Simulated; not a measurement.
trans-Co(H2O)2(tfac)2 (C10H12CoF6O6). Total charge 0; quartet. Geometry PBE-D4/def2-SVP, basis def2-TZVP.

```tsv
run	HOMO (eV)	LUMO (eV)
A	-4.43	-3.89
B	-6.79	-1.94
C	-9.14	0.19
D	-4.86	-3.30
```

Single mean-field runs in def2-TZVP are fitted with def2-universal-jkfit. Another isomer (quartet) lies 0.05 eV lower at PBE0-D4/def2-TZVP; other spin states weren't run for this one.

HOMO and LUMO are taken over both spins.

Problem. The runs used PBE, PBE0, r2SCAN, ωB97X-V. Estimate which is which.

Solution. A PBE (0 % exact exchange); B PBE0 (25 % exact exchange); C ωB97X-V (range-separated); D r2SCAN (0 % exact exchange). Exact exchange lowers occupied and raises empty levels; among semilocal functionals meta-GGAs tend to open the gap a little, and such runs are hard to tell apart. The gap grows from 0.54 eV (PBE) to 9.34 eV (ωB97X-V).

Time and hardware: 4 timed runs behind this (inputs of 35 atoms) took 12 to 19 s of wall time each, on one NVIDIA H100 GPU, with 4 threads of AMD EPYC 7R13. The hosts and some GPUs were shared, so the times are rough. The program was a development build.
